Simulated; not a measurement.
Values are calculated unless marked as measured or tabulated.
The mercury ion Hg34+, 46 electrons, occupied as [Kr] 4d10.

Level of theory: non-relativistic Kohn-Sham, PBEsol, spin-unpolarised, spherical densities, point nucleus; relativity is left out, which matters for an element this heavy (a radial shooting solver on a logarithmic mesh with Libxc functionals).

Energy parts (eV):
| part | energy |
|---|---|
| total | -484040.20 |
| kinetic | 483958.85 |
| electron-nucleus | -1087212.26 |
| Hartree | 127104.05 |
| exchange-correlation | -7890.85 |

Orbitals (lengths in bohr, moments of r in powers of bohr; r(max) is where P^2 peaks):
orbital  occ.  eigenvalue (eV)   r(max)
1s          2        -76320.84  0.01256
2s          2        -13890.91  0.06827
2p          6        -13411.27  0.05294
3s          2        -4281.895   0.1859
3p          6        -4058.714   0.1748
3d         10        -3643.285   0.1373
4s          2        -1809.313   0.3970
4p          6        -1710.561   0.3933
4d         10        -1531.849   0.3783
5s          0        -987.8445   0.7318
5p          0        -941.9820   0.7403

The highest occupied level is 4d at -1531.8 eV. The density falls to 0.001 e/bohr^3 at r = 1.11 bohr. Summed over all electrons, <r^2> = 4.001 bohr^2, which gives a Langevin (diamagnetic) susceptibility term of -3.17 x 10^-6 cm^3/mol.

Cost: the calculation behind this took 0.07 s of wall time on one thread (processor not recorded).
